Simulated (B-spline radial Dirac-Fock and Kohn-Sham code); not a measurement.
What relativity does to the binding energies of Md²³⁺

System: Md²³⁺, configuration [Xe] 4f14 5d10.

Both columns are ΔSCF binding energies of the configuration average from a radial B-spline solver: non-relativistic Hartree-Fock with a point nucleus, and Dirac-Fock with a finite nucleus and the Coulomb interaction alone, averaged over the two j levels with weights 2j+1.

```
shell  Hartree-Fock (eV)  Dirac-Fock (eV)  shift (eV)  shift (%)
   1s           123176.0         147128.6   +23952.61     +19.45
   2s            22389.9          29127.9    +6738.04     +30.09
   2p            21719.4          24067.4    +2347.97     +10.81
   3s             6296.1           8060.6    +1764.49     +28.03
   3p             5962.9           6647.2     +684.24     +11.47
   3d             5347.1           5318.6      -28.45      -0.53
   4s             2102.5           2608.2     +505.69     +24.05
   4p             1942.4           2134.1     +191.72      +9.87
   4d             1645.0           1636.3       -8.72      -0.53
   4f             1228.1           1174.3      -53.87      -4.39
   5s              871.5           1018.5     +147.00     +16.87
   5p              800.1            853.7      +53.67      +6.71
   5d              668.8            666.0       -2.84      -0.42
```

Relativity binds 1s, 2s, 2p, 3s, 3p, 4s, 4p, 5s, 5p more strongly, among those listed most of all 2s in relative terms, and 3d, 4d, 4f, 5d more weakly, because the contracted s and p shells screen the nucleus better.

Values without a named source are computed, but for edge energies of neutral atoms, which are taken from tables.
